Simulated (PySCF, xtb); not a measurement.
Si(H)(F)(Br)(OMe) (CH₄BrFOSi), SMILES CO[SiH](F)Br.

GFN2-xTB in xtb 6.7.1 at its own geometry gives an orbital gap of 6.61 eV and a dipole moment of 6.54 D.

Geometry optimised at PBE0-D3(BJ)/def2-SVP. This is a generated structure with no PubChem entry under its InChIKey; it may be hypothetical. Other conformers were not sampled.

**Question.** What does PySCF with M06-2X/def2-TZVP give? (The exact figures need the calculation; the answer reports its results.)

**Answer.** gap 11.31 eV (levels -10.07 and 1.24 eV), dipole 2.30 D.
